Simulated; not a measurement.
Reaction (redistribution): `[SiH3][S][AlH][SH]` + `CB[Se]CF` → `CB[Se][AlH][SH]` + `FCS[SiH3]`

Program: an electronic-structure code. Geometries: PBE0-D4/def2-TZVP. ΔE: electronic, gas phase. CCSD(T)/CBS is the MP2 limit (def2-TZVPP, def2-QZVPP) plus CCSD(T) − MP2 in def2-TZVPP, frozen cores. DFT in def2-TZVPP. For Se outer-core shells are correlated without core-valence functions, which leaves a few kJ/mol of doubt a bond. Scalar relativity is left out up to krypton. One conformer a species, not always the lowest. Close contacts that the SMILES don't draw, and that count in the energies: H···Al 1.94 Å in `CB[Se][AlH][SH]`.

`[SiH3][S][AlH][SH]`:

Z-matrix (Å, degrees):
```
Si
S 1 2.135
H 1 1.482 2 106.6
H 1 1.487 2 111.4 3 -119.2
H 1 1.485 2 111.3 3 119.7
Al 2 2.181 1 102.5 3 177.9
S 6 2.179 2 123.9 1 -5.9
H 6 1.572 2 118.0 1 174.0
H 7 1.344 6 95.6 2 -4.4
```

`CB[Se]CF`:

```xyz
11

C     1.583    1.250    0.825
B     0.504    0.473    0.017
Se   -0.733   -0.697    0.891
C    -1.731   -1.350   -0.654
F    -1.225   -2.538   -1.107
H     1.482    2.325    0.636
H     1.571    1.086    1.904
H     2.577    0.983    0.447
H     0.397    0.578   -1.171
H    -2.765   -1.506   -0.344
H    -1.659   -0.604   -1.445
```

`CB[Se][AlH][SH]`:

Cartesian coordinates in Å:
```
C 1.272 -0.056 -1.613
B 0.072 0.061 -0.638
Se -1.641 -0.770 -0.722
Al -1.389 0.483 1.248
S -0.852 -0.563 3.097
H 2.149 -0.439 -1.077
H 1.561 0.936 -1.977
H 1.075 -0.702 -2.469
H 0.292 0.812 0.333
H -1.862 1.981 1.340
H -0.676 -1.742 2.477
```

`FCS[SiH3]`:

Cartesian coordinates in Å:
```
F -1.317 -1.204 -1.104
C -0.049 -1.395 -0.611
S 1.015 0.038 -0.858
Si 0.146 1.374 0.570
H -0.131 -1.633 0.452
H 0.414 -2.222 -1.152
H 1.119 2.482 0.722
H -1.162 1.910 0.124
H -0.035 0.649 1.856
```

| level | ΔE (kJ/mol) | difference from CCSD(T)/CBS |
| --- | --- | --- |
| r2SCAN-D4 | 2.8 | -1.7 |
| r2SCAN | 3.0 | -1.5 |
| PBE0 | 2.0 | -2.5 |
| HF/def2-TZVPP | 23.7 | 19.2 |
| MP2/def2-TZVPP | 6.3 | 1.8 |
| SCS-MP2/def2-TZVPP | 10.2 | 5.7 |
| CCSD/def2-TZVPP | 11.5 | 7.0 |
| HF/def2-QZVPP | 23.4 | 18.9 |
| MP2/def2-QZVPP | 3.8 | -0.7 |
| HF/CBS(def2) | 23.4 | 18.9 |
| CCSD(T)/CBS | 4.5 | 0 |

Largest T1 diagnostic among the species: 0.013.

In def2-TZVPP, CCSD(T) changes the Hartree–Fock value by −14.9 kJ/mol (the triples alone add −2.7 kJ/mol) and MP2 changes it by −17.4 kJ/mol.

CCSD(T)/CBS has its own doubt, a few kJ/mol and more with outer-core shells, so smaller differences from it don't rank the levels.

Wall-clock times of runs on species here (9 to 11 atoms): PBE0-D4/def2-TZVPP single point (4 runs), 3.7 to 6.5 s each on 2 to 4 threads; r2SCAN-D4/def2-TZVPP single point (4 runs), 5.5 to 9.5 s each on 2 to 4 threads; MP2/def2-QZVPP single point (4 runs), 24 to 44 s each on 2 to 4 threads; PBE0-D4/def2-TZVP relaxation (4 runs), 36 to 72 s each on 2 to 4 threads; PBE0-D4/def2-TZVP vibrational analysis (2 runs), 2.3 to 3.4 min each on 2 threads; CCSD(T)/def2-TZVPP single point (4 runs), 96 s to 7.1 min each on 2 to 4 threads. The processor was Arm Neoverse V1. The hosts were shared with other jobs. The program was a development build.
